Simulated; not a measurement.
Reactions of CH$_{5}$AlClGa (`[CH3][Al]([Cl])[GaH2]`).

Gas-phase electronic energies from the program, PBE0-D4/def2-TZVP geometries. CCSD(T)/CBS is the MP2 limit (def2-TZVPP, def2-QZVPP) plus CCSD(T) − MP2 in def2-TZVPP, frozen cores. This one scheme is used for every species. Functionals use def2-TZVPP. B3LYP here is the variant with VWN-RPA as its local correlation; programs differ in this. def2 core potentials past Kr. For As, Ga, I outer-core shells are correlated without core-valence functions, which leaves a few kJ/mol of doubt a bond. Scalar relativity is left out up to krypton. Each species was taken in one conformer, which may not be the lowest. Close contacts that the SMILES don't draw, and that count in the energies: Ga···I 3.02 Å in `FC(I)[CH2][GaH2]`.

```tsv
reaction	CCSD(T)/CBS(def2) (kJ/mol)
`[CH3][Al]([Cl])[GaH2]` + `FC(I)CI` → `[CH3][Al]([Cl])[I]` + `FC(I)[CH2][GaH2]`	?
`[CH3][Al]([Cl])[GaH2]` + CH₃NH₂ → `C[NH][GaH2]` + `[CH3][AlH][Cl]`	-34
`[CH3][Al]([Cl])[GaH2]` + CH₄ → `[CH3][Al]([CH3])[Cl]` + `[GaH3]`	31
`[CH3][Al]([Cl])[GaH2]` + `[SiH3]O[AsH2]` → `[GaH2][AsH2]` + `[CH3][Al]([Cl])[O][SiH3]`	-236
`[CH3][Al]([Cl])[GaH2]` + `C[SiH3]` → `C[SiH2][Al]([CH3])[Cl]` + `[GaH3]`	29
`[CH3][Al]([Cl])[GaH2]` + `BO` → `O[BH][GaH2]` + `[CH3][AlH][Cl]`	?
```

**Question.** Fill in the missing values. (Estimate.)

**Answer.** Computed: `[CH3][Al]([Cl])[GaH2]` + `FC(I)CI` → `[CH3][Al]([Cl])[I]` + `FC(I)[CH2][GaH2]`: -181.3 kJ/mol; `[CH3][Al]([Cl])[GaH2]` + `BO` → `O[BH][GaH2]` + `[CH3][AlH][Cl]`: +49.7 kJ/mol.

Largest T1 diagnostic: 0.015, for `C[NH][GaH2]`.

Wall times of runs on species here (4 to 13 atoms): PBE0-D4/def2-TZVPP single point (17 runs), 0.25 to 7.5 s each on 2 to 4 threads; PBE0-D4/def2-TZVP vibrational analysis (16 runs), 1.7 s to 3.7 min each on 2 to 4 threads, plus one NVIDIA H100 GPU for 2 of the runs. They ran on various AMD EPYC, Arm Neoverse and Intel Xeon processors (where recorded). Some hosts and some GPUs were shared with other jobs. The program was a development build.
